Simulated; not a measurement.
Reactions of `O[SiH](F)N[SiH](O)Cl`.

Isolated molecules relaxed with PBE0-D4/def2-TZVP; ΔE leaves out vibrations. CCSD(T)/CBS adds triple-zeta CCSD(T) − MP2 to the extrapolated MP2 energy (def2 sets, frozen cores). This one scheme is used for every species, atoms too. Open shells (•) are unrestricted, without spin–orbit coupling. Spin–orbit coupling would lower the free atoms: a little for Cl, F, O, Si. Bonds to Ge are less sure, by a few kJ/mol each and by 10 to 20 or more in all where they break to atoms, as the def2 sets lack core-valence functions. Scalar relativity is left out up to krypton. One conformer a species, not always the lowest.

```
                                                                                reaction  MP2/CBS(def2) (kcal/mol)  CCSD/CBS(def2) (kcal/mol)  CCSD(T)/CBS(def2) (kcal/mol)
                        `O[Si@H](F)N[Si@H](O)Cl` + H–F → `O[Si@@H](F)N[Si@@H](O)F` + HCl                      -9.2                      -11.5                         -10.7
                         `O[Si@H](F)N[Si@H](O)Cl` + CH₄ → `C[Si@H](O)N[Si@@H](O)F` + HCl                      28.1                       26.8                          26.8
                          `O[Si@H](F)N[Si@H](O)Cl` → Cl• + F• + 5 H• + N• + 2 O• + 2 Si•                    1155.0                     1103.5                        1121.4
                      `O[Si@H](F)N[Si@H](O)Cl` + HCl → `O[Si@@H](Cl)N[Si@@H](O)Cl` + H–F                      10.8                       12.9                          12.3
        `O[Si@H](F)N[Si@H](O)Cl` + `[NH2][GeH3]` → `O[SiH](F)[NH][GeH3]` + `N[SiH](O)Cl`                      -0.1                       -0.2                           0.1
                           `O[Si@H](F)N[Si@H](O)Cl` + H₂O → `O[SiH](O)N[SiH](O)Cl` + H–F                      10.3                       11.0                          10.6
                               `O[Si@H](F)N[Si@H](O)Cl` → `[NH][SiH](O)Cl`• + `O[SiH]F`•                     135.8                      127.6                         129.7
                              `O[Si@H](F)N[Si@H](O)Cl` + H₂ → `O[SiH2]N[SiH](O)Cl` + H–F                      36.8                       35.7                          36.0
`O[Si@H](F)N[Si@H](O)Cl` + `[NH2][GeH2][OH]` → `[OH][GeH2][NH][SiH](O)Cl` + `N[SiH](O)F`                      -3.6                       -3.3                          -3.4
         `O[Si@H](F)N[Si@H](O)Cl` + `O[SiH](O)S` → `O[SiH](O)S[SiH](O)F` + `N[SiH](O)Cl`                       0.3                        2.1                           1.4
```

Largest T1 diagnostic: 0.014, for `O[SiH]F`•.

Wall-clock times of runs on species here (2 to 15 atoms): PBE0-D4/def2-TZVP relaxation (21 runs), 0.15 to 81 s each on 2 to 4 threads, plus one NVIDIA H100 GPU for 9 of the runs; PBE0-D4/def2-TZVP vibrational analysis (13 runs), 0.15 s to 2.2 min each on 2 to 4 threads, plus one NVIDIA H100 GPU for one of the runs. They ran on AMD EPYC 7R13 or Arm Neoverse V1 (where recorded). Some hosts and some GPUs were shared, and the program was a development build.
